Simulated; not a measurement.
Pa4+, configuration [Rn] 5f1 (the NIST ground configuration). Method: scalar-relativistic Kohn-Sham, PBE, spin-polarised, spherical densities, finite nucleus; open shells are filled with parallel spins first (spin-orbit coupling, left out, can overturn this in heavy ions); Fermi nuclear charge, rms radius 5.6995 fm; computed with a radial shooting solver on a logarithmic mesh with Libxc functionals.

Unscreened Slater integrals over Kohn-Sham orbitals (eV). They are taken over the spin-up orbitals. Empty in this configuration: 6d.

| integral | value |
|---|---|
| F0(5f,5f) | 17.849 |
| F2(5f,5f) | 8.9448 |
| F4(5f,5f) | 5.8303 |
| F6(5f,5f) | 4.2721 |
| F0(5f,6p) | 15.212 |
| F2(5f,6p) | 7.1689 |
| G2(5f,6p) | 5.1027 |
| G4(5f,6p) | 3.7509 |
| F0(5f,6s) | 17.021 |
| G3(5f,6s) | 5.7819 |
| F0(5f,5d) | 21.079 |
| F2(5f,5d) | 9.8039 |
| F4(5f,5d) | 6.2358 |
| G1(5f,5d) | 11.397 |
| G3(5f,5d) | 7.0203 |
| G5(5f,5d) | 4.9998 |
| F0(5f,6d) | 12.175 |
| F2(5f,6d) | 4.6797 |
| F4(5f,6d) | 2.6565 |
| G1(5f,6d) | 2.8718 |
| G3(5f,6d) | 2.2191 |
| G5(5f,6d) | 1.6954 |
| F0(6p,6p) | 13.866 |
| F2(6p,6p) | 7.6473 |
| F0(6p,6s) | 14.968 |
| G1(6p,6s) | 9.4903 |
| F0(6p,5d) | 16.774 |
| F2(6p,5d) | 5.7840 |
| G1(6p,5d) | 1.7657 |
| G3(6p,5d) | 1.6865 |
| F0(6p,6d) | 11.568 |
| F2(6p,6d) | 5.7900 |
| G1(6p,6d) | 6.3804 |
| G3(6p,6d) | 4.0700 |
| F0(6s,6s) | 16.545 |
| F0(6s,5d) | 19.391 |
| G2(6s,5d) | 3.4471 |
| F0(6s,6d) | 12.078 |
| G2(6s,6d) | 3.3424 |
| F0(5d,5d) | 27.088 |
| F2(5d,5d) | 14.382 |
| F4(5d,5d) | 9.7925 |
| F0(5d,6d) | 12.935 |
| F2(5d,6d) | 3.2390 |
| F4(5d,6d) | 1.4589 |
| G0(5d,6d) | 0.62194 |
| G2(5d,6d) | 0.82072 |
| G4(5d,6d) | 0.70631 |
| F0(6d,6d) | 10.276 |
| F2(6d,6d) | 5.6126 |
| F4(6d,6d) | 3.8232 |

Derived for the open shells (J is the average intra-shell exchange parameter used in DFT+U). 5f: F4/F2 = 0.652, F6/F2 = 0.478, J = (286 F2 + 195 F4 + 250 F6)/6435 = 0.7402 eV.

Cost: the calculation behind this took 0.32 s of wall time on one thread (processor not recorded).
